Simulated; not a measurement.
Db3+, 102 electrons, occupied as [Rn] 5f14 6d2 (the NIST ground configuration).

Calculated with a radial shooting solver on a logarithmic mesh with Libxc functionals: Dirac Kohn-Sham, LDA (Slater exchange, VWN5 correlation), spin-unpolarised, spherical densities, finite nucleus; open shells fill j = l - 1/2 first; Fermi nuclear charge, rms radius 5.96 fm (estimated from 0.836 A^(1/3) + 0.57 fm).

Energy parts (Ry):
total: -79396.9247
kinetic: 106141.9963
electron-nucleus: -213093.8662
Hartree: 28749.4651
exchange-correlation: -1194.5198

Orbitals (lengths in bohr, moments of r in powers of bohr; r(max) is where P^2 peaks):
| orbital | occ. | eigenvalue (Ry) | r(max) |
|---|---|---|---|
| 1s1/2 | 2 | -11832.41 | 0.006225 |
| 2s1/2 | 2 | -2332.977 | 0.03913 |
| 2p1/2 | 2 | -2266.004 | 0.02655 |
| 2p3/2 | 4 | -1710.103 | 0.03735 |
| 3s1/2 | 2 | -614.3373 | 0.1116 |
| 3p1/2 | 2 | -582.3136 | 0.1022 |
| 3p3/2 | 4 | -449.9200 | 0.1233 |
| 3d3/2 | 4 | -399.4446 | 0.09368 |
| 3d5/2 | 6 | -375.0557 | 0.09903 |
| 4s1/2 | 2 | -169.7469 | 0.2472 |
| 4p1/2 | 2 | -154.4785 | 0.2417 |
| 4p3/2 | 4 | -117.7444 | 0.2811 |
| 4d3/2 | 4 | -93.71715 | 0.2672 |
| 4d5/2 | 6 | -87.40581 | 0.2778 |
| 4f5/2 | 6 | -55.73027 | 0.2293 |
| 4f7/2 | 8 | -53.92732 | 0.2338 |
| 5s1/2 | 2 | -42.18965 | 0.4974 |
| 5p1/2 | 2 | -35.63864 | 0.5046 |
| 5p3/2 | 4 | -25.64755 | 0.5814 |
| 5d3/2 | 4 | -16.07081 | 0.6087 |
| 5d5/2 | 6 | -14.61587 | 0.6320 |
| 6s1/2 | 2 | -8.09318 | 1.024 |
| 6p1/2 | 2 | -6.00450 | 1.095 |
| 6p3/2 | 4 | -4.31192 | 1.307 |
| 5f5/2 | 6 | -3.80333 | 0.7161 |
| 5f7/2 | 8 | -3.55694 | 0.7314 |
| 6d3/2 | 2 | -2.08710 | 1.681 |
| 6d5/2 | 0 | -1.96580 | 1.774 |

The highest occupied level is 6d3/2 at -28.396 eV. For comparison, the ionisation energy in NIST's Atomic Spectra Database is 33 eV (theoretical). In exact Kohn-Sham theory the highest level is minus the ionisation energy, but local and semilocal functionals leave it too shallow, through self-interaction and a potential that decays too fast; potentials with the right tail come closer. The density falls to 0.001 e/bohr^3 at r = 3.55 bohr.

Run on one thread of a shared host, so times are rough (Arm Neoverse V2): 0.19 s of CPU time, 0.19 s wall, 15 iterations on 2259 mesh points.

Beside tabulated values, note that spin-unpolarised runs miss the spin-polarisation part of the exchange energy of open shells.
